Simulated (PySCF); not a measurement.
**Unknowns**

Level of theory: shieldings: GIAO PBE0/pcSseg-1, GFN2-xTB geometry, in PySCF (non-relativistic Hamiltonian, one averaged value for each set of equivalent atoms, no solvent, one computed conformer).

Scale: 1H, 13C vs TMS (reference shieldings calculated alike). Where no couplings were computed, multiplicities follow the n + 1 count of equivalent neighbours, and m marks all less simple cases (inequivalent or close neighbours, rings, F or P nearby). Shifts are as computed. Against solution values, carbons near 30 ppm lie about +3 ppm off and those near 130 ppm about +5 ppm. Of 1309 compounds with measured shifts, 239 miss one by over three times the rms of a fit or turn the order of signals round; such compounds aren't used in these exercises. OH and NH positions are gas-phase values without hydrogen bonding to other molecules.

Q: C7H10O2Si. 1H NMR (600 MHz, computed): δ 7.54 (m, 1H), 6.72 (d, 1H), 4.50 (m, 1H), 3.96 (m, 1H), 3.36 (m, 1H), 3.22 (m, 1H), 2.89 (m, 1H), 2.83 (m, 1H), 1.23 (m, 1H), 0.97 (m, 1H). 13C{1H} NMR (computed): δ 257.3 (C), 158.7 (CH), 137.6 (CH), 73.3 (CH2), 60.9 (CH2), 52.7 (CH2), 17.7 (CH2). Identify the compound.

A: `C1C[Si@@]2(C(=O)CC=C2)CO1`. Rings plus π bonds: 4 (2 rings in the answer). 7 carbon signals for 7 carbons: no two carbons are equivalent. Carbon types of the structure: 1 × C, 2 × CH, 4 × CH2, which accounts for all hydrogens. δC 257.3: carbonyl carbon. δC 158.7, 137.6: alkene CH; as expected for a trigonal carbon in a double bond. δC 73.3: sp3 CH2 bonded to O; deshielded by the electronegative neighbour. δC 60.9: sp3 CH2 bonded to O and Si; pulled downfield by the heteroatom.

The data come from this structure; uniqueness wasn't tested.

Q: C7H10O2Si. 1H NMR (300 MHz, computed): δ 6.66 (s, 1H), 6.60 (s, 1H), 5.73 (s, 1H), 5.11 (s, 3H), 4.14 (br s, 1H), 2.40 (s, 3H). 13C{1H} NMR (computed): δ 164.3 (C), 162.7 (C), 147.4 (C), 117.6 (CH), 112.7 (CH), 100.5 (CH), 23.9 (CH3). What is it?

A: `Cc1cc(O)cc(O[SiH3])c1`. Rings plus π bonds: 4 (1 ring in the answer). 7 carbon signals for 7 carbons: no two carbons are equivalent. Carbon types of the structure: 3 × C, 3 × CH, 1 × CH3, leaving 4 H on heteroatoms. δC 164.3, 162.7: aromatic carbon bearing oxygen; the electronegative substituent deshields the carbon that carries it. δC 147.4: substituted aromatic carbon. δC 117.6, 112.7, 100.5: aromatic CH; it is ortho or para to a lone-pair donor and shielded by resonance. δH 4.14: hydrogen on a phenol-type oxygen; labile proton, position sensitive to the medium.

This is the structure that produced the data.

Timing: of two timed runs behind this (PBE0/pcSseg-1 NMR shielding; inputs of 20 atoms), the shorter took 50 s of wall time and the longer 1.9 min, on one thread of Arm Neoverse N1 or Arm Neoverse V1. The hosts were shared with other jobs.
